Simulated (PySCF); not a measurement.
# The 16-electron isoelectronic series, spin-free X2C

Calculated with PySCF 2.14 from differences of total energies of unrestricted determinants, without spin-orbit coupling. Each ion has its own even-tempered basis scaled to its charge (17s12p4d4f for the first); frozen: 1s2. Ionisation energies in eV.

```tsv
ion	configuration	UHF	MP2 (outer shells)	CCSD (outer shells)	CCSD(T) (outer shells)	LDA	PBE	PBE0	NIST (with spin-orbit, Breit and QED)
Au⁶³⁺	[Ne] 3s2 3p4 (3P)	7131.6	7132.8	7132.8	7132.8	7134.1	7135.9	7135.3	6997 ± 19 (t)
Hg⁶⁴⁺	[Ne] 3s2 3p4 (3P)	7354.3	7355.6	7355.6	7355.6	7356.8	7358.6	7358.1	7211 ± 24 (t)
Tl⁶⁵⁺	[Ne] 3s2 3p4 (3P)	7580.8	7582.1	7582.1	7582.1	7583.3	7585.2	7584.6	7430 ± 30 (t)
Pb⁶⁶⁺	[Ne] 3s2 3p4 (3P)	7811.2	7812.5	7812.5	7812.5	7813.6	7815.6	7815.0	7650 ± 40 (t)
Bi⁶⁷⁺	[Ne] 3s2 3p4 (3P)	8045.5	8046.8	8046.9	8046.9	8047.9	8049.8	8049.3	7870 ± 40 (t)
Po⁶⁸⁺	[Ne] 3s2 3p4 (3P)	8283.7	8284.9	8284.9	8284.9	8286.1	8288.1	8287.5	8100 ± 50 (t)
At⁶⁹⁺	[Ne] 3s2 3p4 (3P)	8525.8	8527.1	8527.1	8527.1	8528.2	8530.2	8529.7	8330 ± 50 (t)
Rn⁷⁰⁺	[Ne] 3s2 3p4 (3P)	8771.9	8773.2	8773.3	8773.3	8774.2	8776.3	8775.8	8570 ± 60 (t)
Fr⁷¹⁺	[Ne] 3s2 3p4 (3P)	9022.0	9023.4	9023.4	9023.4	9024.3	9026.5	9025.9	8800 ± 60 (t)
Ra⁷²⁺	[Ne] 3s2 3p4 (3P)	9276.1	9277.4	9277.4	9277.4	9278.4	9280.6	9280.0	9040 ± 70 (t)
```

Each ion has its own basis, so a series isn't perfectly smooth.

NIST values marked (s) are semi-empirical, (t) theoretical. Open shells are high-spin determinants of the terms that Hund's rules give; for the heavier ions, far from LS coupling, these are not the ground levels.

Spin-orbit coupling of the open shells is absent from the calculated values and included in NIST's; it grows fast with Z.
